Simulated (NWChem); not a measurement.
```tsv
	SMILES	formula	geometry optimised at
A	[Cs][Br]	CsBr	PBE0-D3(BJ)/def2-TZVP
B	C1CCCCCCC1	C8H16	PBE0/def2-SVP
C	Cl[Se]Cl	SeCl2	B3LYP/6-31G* (spherical d)
D	CC(C)(Cl)C	C4H9Cl	PBE0/def2-SVP
```

Q: Rank by dipole moment, lowest first, as NWChem gives it at PBE/def2-SVP; def2 core potentials past Kr. Flexible species stand in one conformer each, which need not be the lowest.

A: B (0.07 D), C (1.09 D), D (1.93 D), A (10.09 D)
